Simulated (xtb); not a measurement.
C4H12F2In2, singlet, at a GFN2-xTB geometry (such geometries of metal compounds can be far from the true shape), atoms displaced at random by about 0.02 Å a coordinate; GFN2-xTB (xtb).

Here is a job for xtb.
```
$ xtb mol.xyz --gfn 2 --opt extreme --json

# file mol.xyz
20

In     1.77760233     0.03502577     0.03344608
In    -1.81173312    -0.02655597     0.00245129
F     -0.02972958     1.40389122    -0.01567119
C      2.16507515     0.07406813     2.19567224
H      1.94321430    -0.96608314     2.57829707
H      1.43782745     0.78461959     2.62760783
H      3.17991732     0.33624286     2.38714154
C      2.13948500     0.00375953    -2.18889844
H      1.95459283    -0.92465471    -2.55528838
H      3.22290591     0.28010426    -2.40697190
H      1.48644885     0.75920746    -2.60988607
F      0.05124014    -1.38249536     0.05286165
C     -2.17206585    -0.04676778     2.18677237
H     -3.20847093    -0.34956708     2.38908986
H     -1.99467245     1.00385137     2.52834750
H     -1.46139872    -0.71671592     2.61604767
C     -2.17999116    -0.02444481    -2.19877448
H     -1.44696874    -0.77526155    -2.61954373
H     -1.96018488     0.94923782    -2.58944655
H     -3.20860914    -0.31474472    -2.43558886
```

Output, abridged:

```
   ID    Z sym.   atoms
    1   49 In     1, 2
    2    9 F      3, 12
    3    6 C      4, 8, 13, 17
    4    1 H      5-7, 9-11, 14-16, 18-20

           -------------------------------------------------
          |                Calculation Setup                |
           -------------------------------------------------

molecular fragmentation (1/2 indicates fragments):
11111111111111112222
# atoms in fragment 1/2:    16     4
 fragment masses (1/2) :      312.74       15.03
CMA distance (Bohr)    :   6.242
constraining FC (au)   :  0.0500

           -------------------------------------------------
          |                 G F N 2 - x T B                 |
           -------------------------------------------------

          ...................................................
          :                      SETUP                      :
          :.................................................:
          :  # basis functions                  56          :
          :  # atomic orbitals                  54          :
          :  # shells                           30          :
          :  # electrons                        48          :
          :  max. iterations                   250          :
          :  Hamiltonian                  GFN2-xTB          :
          :  restarted?                      false          :
          :  GBSA solvation                  false          :
          :  PC potential                    false          :
          :  electronic temp.          300.0000000     K    :
          :  accuracy                    1.0000000          :
          :  -> integral cutoff          0.2500000E+02      :
          :  -> integral neglect         0.1000000E-07      :
          :  -> SCF convergence          0.1000000E-05 Eh   :
          :  -> wf. convergence          0.1000000E-03 e    :
          :  Broyden damping             0.4000000          :
          :  net charge                          0          :
          :  unpaired electrons                  0          :
          ...................................................

 iter      E             dE          RMSdq      gap      omega  full diag
   1    -26.7079103 -0.267079E+02  0.242E+01    3.29       0.0  T
   2    -26.8397796 -0.131869E+00  0.524E+00    3.60       1.0  T
   3    -26.8481791 -0.839948E-02  0.904E+00    3.35       1.0  T
   4    -26.8583948 -0.102158E-01  0.204E+00    3.45       1.0  T
   5    -26.8647034 -0.630854E-02  0.810E-01    3.48       1.0  T
   6    -26.8686474 -0.394397E-02  0.516E-01    3.48       1.0  T
   7    -26.8685277  0.119699E-03  0.193E-01    3.49       1.0  T
   8    -26.8687695 -0.241809E-03  0.297E-02    3.49       1.0  T
   9    -26.8687757 -0.624558E-05  0.128E-02    3.49       1.7  T
  10    -26.8687757 -0.214627E-07  0.486E-03    3.49       4.6  T
  11    -26.8687757 -0.628086E-08  0.132E-03    3.49      17.0  T
  12    -26.8687757 -0.560644E-08  0.324E-04    3.49      69.0  T
  13    -26.8687757 -0.126239E-09  0.145E-04    3.49     154.4  T

   *** convergence criteria satisfied after 13 iterations ***

         :::::::::::::::::::::::::::::::::::::::::::::::::::::
         ::                     SUMMARY                     ::
         :::::::::::::::::::::::::::::::::::::::::::::::::::::
         :: total energy             -26.648593523219 Eh    ::
         :: gradient norm              0.111248646560 Eh/a0 ::
         :: HOMO-LUMO gap              3.487027906260 eV    ::
         ::.................................................::
         :: SCC energy               -26.868690948258 Eh    ::
         :: -> isotropic ES            0.084784786720 Eh    ::
         :: -> anisotropic ES         -0.016959276016 Eh    ::
         :: -> anisotropic XC          0.010199244612 Eh    ::
         :: -> dispersion             -0.012392765755 Eh    ::
         :: repulsion energy           0.220097425039 Eh    ::
         :: add. restraining           0.000000000000 Eh    ::
         :: total charge              -0.000000000000 e     ::
         :::::::::::::::::::::::::::::::::::::::::::::::::::::

      -----------------------------------------------------------
     |                   =====================                   |
     |                        A N C O P T                        |
     |                   =====================                   |
     |               Approximate Normal Coordinate               |
     |                Rational Function Optimizer                |
      -----------------------------------------------------------
      -----------------------------------------------------------
     |                   =====================                   |
     |                        A N C O P T                        |
     |                   =====================                   |
     |               Approximate Normal Coordinate               |
     |                Rational Function Optimizer                |
      -----------------------------------------------------------

          ...................................................
          :                      SETUP                      :
          :.................................................:
          :   optimization level           extreme          :
          :   max. optcycles                   400          :
          :   ANC micro-cycles                  20          :
          :   degrees of freedom                54          :
          :.................................................:
          :   RF solver                   davidson          :
          :   write xtbopt.log                true          :
          :   linear?                        false          :
          :   energy convergence         0.5000000E-07 Eh   :
          :   grad. convergence          0.5000000E-04 Eh/α :
          :   maxmium RF displ.          1.0000000          :
          :   Hlow (freq-cutoff)         0.1000000E-01      :
[...]
 * total energy  :   -26.6576844 Eh     change       -0.4401580E-07 Eh
 * total energy  :   -26.6576844 Eh     change       -0.9460489E-08 Eh
 * total energy  :   -26.6576845 Eh     change       -0.6270136E-07 Eh
 * total energy  :   -26.6576846 Eh     change       -0.9476896E-07 Eh
 * total energy  :   -26.6576846 Eh     change       -0.1226141E-07 Eh
 * total energy  :   -26.6576847 Eh     change       -0.1210703E-06 Eh
 * total energy  :   -26.6576848 Eh     change       -0.1100137E-06 Eh
 * total energy  :   -26.6576848 Eh     change       -0.6874650E-08 Eh
 * total energy  :   -26.6576849 Eh     change       -0.8377839E-07 Eh
 * total energy  :   -26.6576849 Eh     change        0.1456577E-09 Eh
 * total energy  :   -26.6576850 Eh     change       -0.5646104E-07 Eh
 * total energy  :   -26.6576850 Eh     change       -0.2185637E-07 Eh
   *** GEOMETRY OPTIMIZATION CONVERGED AFTER 24 ITERATIONS ***
         :: total energy             -26.657684981679 Eh    ::
[...]
        13        2.0000           -0.4658703             -12.6770
        14        2.0000           -0.4657527             -12.6738
        15        2.0000           -0.4640761             -12.6282
        16        2.0000           -0.4634017             -12.6098
        17        2.0000           -0.4289402             -11.6721
        18        2.0000           -0.4222207             -11.4892
        19        2.0000           -0.4181535             -11.3785
        20        2.0000           -0.4170052             -11.3473
        21        2.0000           -0.4115012             -11.1975
        22        2.0000           -0.4096916             -11.1483
        23        2.0000           -0.3791674             -10.3177
        24        2.0000           -0.3768802             -10.2554 (HOMO)
        25                         -0.2456467              -6.6844 (LUMO)
        26                         -0.2448114              -6.6617
        27                         -0.0915492              -2.4912
        28                         -0.0778998              -2.1198
        29                         -0.0181332              -0.4934
        30                          0.0096773               0.2633
        31                          0.0376320               1.0240
        32                          0.0414886               1.1290
        33                          0.0611301               1.6634
        34                          0.0890003               2.4218
        35                          0.1090845               2.9683
       ...                                ...                  ...
        54                          1.7425794              47.4180
      -------------------------------------------------------------
                  HL-Gap            0.1312335 Eh            3.5710 eV
             Fermi-level           -0.3112634 Eh           -8.4699 eV

     #   Z          covCN         q      C6AA      α(0)
     1  49 In       3.188     0.260   271.168    31.070
     2  49 In       3.188     0.260   271.168    31.070
     3   9 F        1.198    -0.420    13.770     4.385
     4   6 C        3.620    -0.157    24.072     7.074
     5   1 H        0.926     0.084     1.941     2.179
     6   1 H        0.926     0.094     1.844     2.123
     7   1 H        0.925     0.060     2.196     2.317
     8   6 C        3.620    -0.157    24.072     7.074
     9   1 H        0.926     0.084     1.938     2.177
    10   1 H        0.925     0.060     2.197     2.318
    11   1 H        0.926     0.093     1.846     2.125
    12   9 F        1.198    -0.420    13.771     4.385
    13   6 C        3.620    -0.157    24.072     7.074
    14   1 H        0.925     0.060     2.195     2.317
    15   1 H        0.926     0.083     1.943     2.180
    16   1 H        0.926     0.094     1.842     2.123
    17   6 C        3.620    -0.157    24.072     7.074
    18   1 H        0.926     0.094     1.844     2.124
    19   1 H        0.926     0.084     1.940     2.178
    20   1 H        0.925     0.060     2.196     2.317

 Mol. C6AA /au·bohr⁶  :       5805.950686
 Mol. C8AA /au·bohr⁸  :     349462.470473
 Mol. α(0) /au        :        125.682584

Wiberg/Mayer (AO) data.
largest (>0.10) Wiberg bond orders for each atom

 ---------------------------------------------------------------------------
     #   Z sym  total        # sym  WBO       # sym  WBO       # sym  WBO
 ---------------------------------------------------------------------------
     1  49 In   2.727 --     8 C    0.799     4 C    0.799    12 F    0.450
                             3 F    0.445
     2  49 In   2.727 --    17 C    0.799    13 C    0.799     3 F    0.450
                            12 F    0.445
     3   9 F    1.049 --     2 In   0.450     1 In   0.445
     4   6 C    3.987 --     7 H    0.950     5 H    0.941     6 H    0.938
                             1 In   0.799     8 C    0.294
     5   1 H    0.993 --     4 C    0.941
     6   1 H    0.991 --     4 C    0.938
     7   1 H    0.997 --     4 C    0.950
     8   6 C    3.987 --    10 H    0.950     9 H    0.941    11 H    0.938
                             1 In   0.799     4 C    0.294
     9   1 H    0.993 --     8 C    0.941
    10   1 H    0.997 --     8 C    0.950
    11   1 H    0.991 --     8 C    0.938
    12   9 F    1.049 --     1 In   0.450     2 In   0.445
    13   6 C    3.987 --    14 H    0.950    15 H    0.941    16 H    0.938
                             2 In   0.799    17 C    0.294
    14   1 H    0.997 --    13 C    0.950
    15   1 H    0.993 --    13 C    0.941
    16   1 H    0.991 --    13 C    0.938
    17   6 C    3.987 --    20 H    0.950    19 H    0.941    18 H    0.938
                             2 In   0.799    13 C    0.294
    18   1 H    0.991 --    17 C    0.938
    19   1 H    0.993 --    17 C    0.941
    20   1 H    0.997 --    17 C    0.950
 ---------------------------------------------------------------------------

Topologies differ in total number of bonds
Writing topology from bond orders to xtbtopo.mol

molecular dipole:
                 x           y           z       tot (Debye)
 q only:       -0.001       0.001      -0.002
   full:       -0.000       0.001      -0.002       0.006
molecular quadrupole (traceless):
                xx          xy          yy          xz          yz          zz
 q only:        8.160       0.207     -15.667      -0.001       0.120       7.507
  q+dip:        6.115       0.199     -16.109      -0.018       0.135       9.994
   full:       12.786       0.320     -13.929       0.040       0.079       1.143

optimized geometry written to: xtbopt.xyz

           -------------------------------------------------
          | TOTAL ENERGY              -26.657684981679 Eh   |
          | GRADIENT NORM               0.000024920126 Eh/α |
          | HOMO-LUMO GAP               3.571046480491 eV   |
           -------------------------------------------------

normal termination of xtb
```
